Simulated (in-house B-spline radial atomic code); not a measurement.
Results of a calculation; reference values are marked as such.
# How constants from the nuclear region change with Z: one electron outside 1s2

All numbers come from a B-spline radial code for spherical atoms: the lowest s state of one electron outside a closed core, no-pair Dirac-Coulomb Hamiltonian, Fermi nucleus, sums over the whole spectrum; no double core polarisation, structure radiation, Breit or QED. The EDM enhancement is the atom's dipole moment over that of its electron, from the effective operator 2ic γ0γ5 p² (published values, as recalled: Rb 26, Cs 124, Fr about 900). A positive field shift raises the level for a larger nucleus, and a dash marks a value not given. The last two columns are at the level of RPA with Brueckner orbitals; nuclear radii are tabulated or, for the heaviest elements, from a formula. The s state needn't be the ground state of the ion.

| species | state | EDM enhancement, DHF | with RPA and Brueckner orbitals | size of the parity-violating E1 to the next s (1e-11 e bohr per Q_W) | field shift (GHz per fm² of <r²>) |
| --- | --- | --- | --- | --- | --- |
| Li | 2s1/2 | 0.00292 | 0.00425 | 6.36e-06 | 0.0022 |
| F⁶⁺ | 2s1/2 | 0.201 | 0.221 | 8.56e-05 | 0.842 |
| Cr²¹⁺ | 2s1/2 | 4.74 | 4.89 | 0.000788 | 68.9 |
| Cu²⁶⁺ | 2s1/2 | 8.59 | 8.81 | 0.00126 | 165 |
| Ge²⁹⁺ | 2s1/2 | 11.7 | 12 | 0.00161 | 264 |
| Pd⁴³⁺ | 2s1/2 | 36.9 | 37.5 | 0.00453 | 1660 |
| In⁴⁶⁺ | 2s1/2 | 45.3 | 45.9 | 0.00555 | 2350 |
| Er⁶⁵⁺ | 2s1/2 | ? | ? | ? | ? |
| Tm⁶⁶⁺ | 2s1/2 | 142 | 143 | 0.0199 | 19300 |
| Pu⁹¹⁺ | 2s1/2 | ? | ? | ? | ? |
| Cf⁹⁵⁺ | 2s1/2 | 613 | 618 | 0.147 | 338000 |

(1) What are the values for Er⁶⁵⁺?

(2) What are the values for Pu⁹¹⁺?

(3) What power of Z do the end points imply?

Results:

(1) EDM enhancement, DHF: 135; with RPA and Brueckner orbitals: 136; size of the parity-violating E1 to the next s (1e-11 e bohr per Q_W): 0.0187; field shift (GHz per fm² of <r²>): 17400.

(2) EDM enhancement, DHF: 492; with RPA and Brueckner orbitals: 496; size of the parity-violating E1 to the next s (1e-11 e bohr per Q_W): 0.106; field shift (GHz per fm² of <r²>): -.

(3) EDM enhancement Z^3.4, parity-violating amplitude per unit weak charge Z^2.9, field shift Z^5.4, between Z = 3 and 98. Relativistic enhancement of the density near the nucleus steepens these powers at high Z; along an isoelectronic series the charge raises the density at the nucleus but also widens the gaps and shrinks the dipoles, which holds the parity-violating amplitude back.

Time and hardware: 11 timed runs behind this took 1.2 to 3.3 s of wall time each (median 1.8 s), on one thread of various Arm Neoverse processors. The hosts were shared, so the times are rough.
